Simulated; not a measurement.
Mulliken charges of CH5NOSeSi, SMILES `N=C(O)[SiH2][SeH]` from r2SCAN/def2-TZVPP (PBE0-D4/def2-TZVP geometry).

```tsv
atom	x (Å)	y (Å)	z (Å)	charge (e)
N1	-1.508	-0.354	0.743	-0.312
C2	-0.704	0.356	0.074	0.142
O3	-0.661	1.705	-0.004	-0.282
Si4	0.663	-0.521	-0.908	0.377
Se5	2.610	-0.487	0.266	-0.189
H6	-2.190	0.192	1.276	0.112
H7	-1.343	2.088	0.566	0.191
H8	0.204	-1.901	-1.174	-0.050
H9	0.956	0.218	-2.158	-0.063
H10	2.055	-1.346	1.322	0.075
```

**Question.** By hand: the dipole of these point charges (1 e Å = 4.8032 D).

**Answer.** Σ q r = (-0.105, -0.024, -0.068) e Å, of length 0.127 e Å = 0.61 D.

**Question.** How does the dipole of the full density compare? (An estimate is asked.)

**Answer.** Computed: (-0.291, 0.305, 0.139) e Å, 2.13 D; the point charges give 0.29 times that, at 76° from its direction.

Point charges leave out the atoms' own dipoles, such as those of lone pairs, and Mulliken's split depends on the basis, so the two needn't agree.

Wall-clock times of runs on this molecule (10 atoms): PBE0-D4/def2-TZVPP single point, 4.3 s; PBE0-D4/def2-TZVP relaxation, 83 s. They ran on 4 threads of Arm Neoverse V1. The hosts were shared with other jobs. The program was a development build.
